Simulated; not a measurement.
Program: an electronic-structure code. Geometries: PBE0-D4/def2-TZVP. ΔE: electronic, gas phase. CBS: MP2 limit from def2 TZ/QZ plus the TZ coupled-cluster correction, frozen cores. For Ge outer-core shells are correlated without core-valence functions, which leaves a few kJ/mol of doubt a bond. Scalar relativity is left out up to krypton. Each species was taken in one conformer, which may not be the lowest.

Reaction (redistribution): `C=CS[SiH2]N` + `C[SiH2][GeH2][SH]` → `N[SiH2][GeH2][SH]` + `C=CS[SiH2]C`

| species | SCS-MP2/def2-QZVPP energy (Eh) |
| --- | --- |
| `C=CS[SiH2]N` | -821.76987 |
| `C[SiH2][GeH2][SH]` | -2805.51227 |
| `N[SiH2][GeH2][SH]` | -2821.57340 |
| `C=CS[SiH2]C` | -805.70269 |

(1) Work out ΔE.

Largest T1 diagnostic among the species: 0.012.

## Answers

(1) ΔE = (-2821.57340) + (-805.70269) − (-821.76987) − (-2805.51227) = 0.00605 Eh = +0.16 eV. CCSD(T)/CBS gives +0.17 eV.

In def2-TZVPP, CCSD(T) changes the Hartree–Fock value by +0.05 eV (the triples alone add +0.01 eV) and MP2 changes it by +0.06 eV.

Wall-clock times of runs on species here (11 to 13 atoms): PBE0-D4/def2-TZVPP single point (4 runs), 2.1 to 5.5 s each; CCSD(T)/def2-TZVPP single point (4 runs), 46 s to 5.3 min each. They ran on 4 threads of various Arm Neoverse and Intel Xeon processors. The hosts were shared, so the times are rough. The program was a development build.
